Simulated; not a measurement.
Reactions of AlH₅OSi₂, SMILES `[SiH3][Al]1[O][SiH2]1`.

Program: an electronic-structure code. Geometries: PBE0-D4/def2-TZVP. ΔE: electronic, gas phase. CCSD(T)/CBS adds triple-zeta CCSD(T) − MP2 to the extrapolated MP2 energy (def2 sets, frozen cores). This one scheme is used for every species. Double bonds are as drawn, so ΔE can hold a change between cis and trans. DFT in def2-TZVPP. For Br outer-core shells are correlated without core-valence functions, which leaves a few kJ/mol of doubt a bond. Scalar relativity is left out up to krypton. One conformer a species, not always the lowest.

```
                                                                        reaction  CCSD(T)/CBS(def2) (eV)
              `[SiH3][Al]1[O][SiH2]1` + `CCS` → `CCS[SiH3]` + `[O]1[AlH][SiH2]1`                       ?
            `[SiH3][Al]1[O][SiH2]1` + `OBCO` → `OCBO[SiH3]` + `[O]1[AlH][SiH2]1`                   -0.62
 `[SiH3][Al]1[O][SiH2]1` + `Br/C=C\Br` → `[Br][Al]1[O][SiH2]1` + `[SiH3]/C=C/Br`                   -2.19
        `[SiH3][Al]1[O][SiH2]1` + `NB(N)O` → `NB(N)O[SiH3]` + `[O]1[AlH][SiH2]1`                   -0.83
`[SiH3][Al]1[O][SiH2]1` + `N[SiH](O)S` → `N[SiH](O)S[SiH3]` + `[O]1[AlH][SiH2]1`                       ?
  `[SiH3][Al]1[O][SiH2]1` + `NC(O)(O)F` → `NC(O)(F)O[SiH3]` + `[O]1[AlH][SiH2]1`                   -0.69
                  `[SiH3][Al]1[O][SiH2]1` + NH₃ → `N[SiH3]` + `[O]1[AlH][SiH2]1`                   -0.26
```

Task: Fill in the missing values. (Best estimate.)

Result: Computed: `[SiH3][Al]1[O][SiH2]1` + `CCS` → `CCS[SiH3]` + `[O]1[AlH][SiH2]1`: -0.41 eV; `[SiH3][Al]1[O][SiH2]1` + `N[SiH](O)S` → `N[SiH](O)S[SiH3]` + `[O]1[AlH][SiH2]1`: -0.51 eV.

Largest T1 diagnostic: 0.016, for `[SiH3][Al]1[O][SiH2]1`.

Wall-clock times of runs on species here (4 to 12 atoms): PBE0-D4/def2-TZVPP single point (17 runs), 0.46 to 7.5 s each; PBE0-D4/def2-TZVP vibrational analysis (14 runs), 7.5 s to 6.6 min each. They ran on 2 to 4 threads of various AMD EPYC, Arm Neoverse and Intel Xeon processors (where recorded). Some hosts were shared, and the program was a development build.
